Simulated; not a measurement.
Ionisation of the hassium ion Hs2+, [Rn] 5f14 6d5 7s1, to [Rn] 5f14 6d4 7s1 as the strength of local exchange is varied. All-electron calculation, scalar-relativistic Kohn-Sham, Slater X-alpha exchange (alpha = 2/3 is LDA exchange), no correlation, spin-unpolarised, spherical densities, point nucleus. Program: a radial shooting solver on a logarithmic mesh with Libxc functionals.

alpha,E(Hs2+) (hartree),exchange (hartree),IE (eV),-e of the level emptied (eV),<r> of it (bohr)
0.652,-42578.1170,-591.6228,27.064,21.689 (6d),1.909
0.667,-42591.8951,-605.4360,27.302,21.911 (6d),1.903
0.716,-42636.9356,-650.6224,28.091,22.646 (6d),1.884
0.896,-42802.8129,-817.4445,31.095,25.463 (6d),1.819
1.011,-42909.1375,-924.7090,33.102,27.357 (6d),1.781
1.021,-42918.3960,-934.0616,33.280,27.525 (6d),1.778
1.049,-42944.3304,-960.2700,33.780,27.999 (6d),1.769

NIST Atomic Spectra Database: 29.3 +/- 0.5 eV (semi-empirical). The Delta-SCF value meets it near alpha = 0.79. Spin polarisation and multiplet splitting are left out, so open shells lie too high by an amount that depends on their filling. Spin-orbit splitting is averaged out at the scalar-relativistic level.

Beside tabulated values, note that spin-unpolarised runs miss the spin-polarisation part of the exchange energy of open shells, and scalar-relativistic runs lack spin-orbit coupling.

Cost: 14 timed runs behind this took 0.19 to 0.2 s of wall time each (median 0.2 s), on one thread (processor not recorded).
